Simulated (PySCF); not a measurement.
Dipole moment and polarisability of `FC(F)[SiH]([SiH3])[SiH3]`

Compound: CH8F2Si3.
Geometry (GFN2-xTB, Å), atoms numbered from 1 in this order:
```
atom  x, y, z in Å
F1    -0.4597    1.3964    1.7747
C2    -0.3519    1.7100    0.4475
F3     0.7067    2.5668    0.3549
Si4   -0.0169    0.0954   -0.5915
Si5   -1.8525   -1.2742   -0.1767
Si6    2.1601   -0.5241   -0.0377
H7    -1.2489    2.2883    0.1872
H8    -0.0828    0.6691   -1.9531
H9    -3.1345   -0.7065   -0.6088
H10   -1.6800   -2.5343   -0.9042
H11   -1.9881   -1.6038    1.2428
H12    3.1750    0.4337   -0.4798
H13    2.3172   -0.7088    1.4067
H14    2.4555   -1.8084   -0.6842
```

Level: PBE0/def2-SVPD (PySCF), static field, nuclei fixed, core orbitals frozen in the response. The polarisability tensor in these axes (au):

```
x   122.21   4.89   0.86
y     4.89 100.25   1.40
z     0.86   1.40  88.19
```

**Question.** What are the eigenvalues, a third of the trace, and Δα (Δα² = ½Σ(αi − αj)² over the three pairs)?

**Answer.** Principal values 88.03, 99.34 and 123.28 au; mean 103.55 au = 15.34 Å³ = 17.07 × 10⁻⁴⁰ C²·m²/J; Δα = 31.18 au (30 % of the mean).

**Question.** What is the dipole moment, and where does it point?

**Answer.** (-0.82, -1.04, -1.39) D, 1.92 D in size, pointing from the negative to the positive side. Measured along this direction, the outermost atoms are F3 and F1 at the negative end and H10 at the positive end.

**Question.** In TDDFT the mean static polarisability is Σ f/ω² over all singlet excitations (ω in hartree). How much of it do the 8 lowest give? Their energies (eV) and oscillator strengths: 6.46, 0.0039; 6.69, 0.1056; 6.79, 0.0457; 6.91, 0.1635; 7.19, 0.0170; 7.46, 0.1148; 7.52, 0.0348; 7.63, 0.0006.

**Answer.** They add up to 7.32 au, 7.1 % of the 103.55 au; the largest single term is 2.54 au, from the state at 6.91 eV. Terms in order: 0.07, 1.74, 0.73, 2.54, 0.24, 1.53, 0.46, 0.01 au. Higher excitations give the rest. The strengths listed sum to 0.486.

**Question.** In a dilute gas of rigid molecules at 273 K, how does the orientational term μ²/3kT compare with the electronic polarisability?

**Answer.** In Gaussian units μ²/3kT = 32.44 Å³ against 15.34 Å³, a ratio of 2.11; the Debye molar polarisation (4π/3)N_A(α + μ²/3kT) is 120.5 cm³/mol, leaving out the vibrational part.

**Question.** Estimate the molar refractivity from the static electronic polarisability.

**Answer.** Lorentz–Lorenz: R = (4π/3)N_A α = 2.5225 cm³/(mol·Å³) × 15.34 Å³ = 38.7 cm³/mol, in the limit of long wavelengths.

**Question.** Rayleigh depolarisation ratio (linearly polarised light, static tensor)?

**Answer.** ρ = 3Δα²/(45ᾱ² + 4Δα²) = 2915.8/(482530 + 3887.8) = 0.00599.

One conformer (not necessarily the lowest) at the GFN2-xTB geometry, without solvent, vibrations or thermal averaging.

The run behind these numbers computed excited states as well. The run took 21 s wall on Intel Xeon 6975P-C, one thread, shared host with 192 logical CPUs at a one-minute load of 47, and the process peaked at 0.82 GiB of memory.
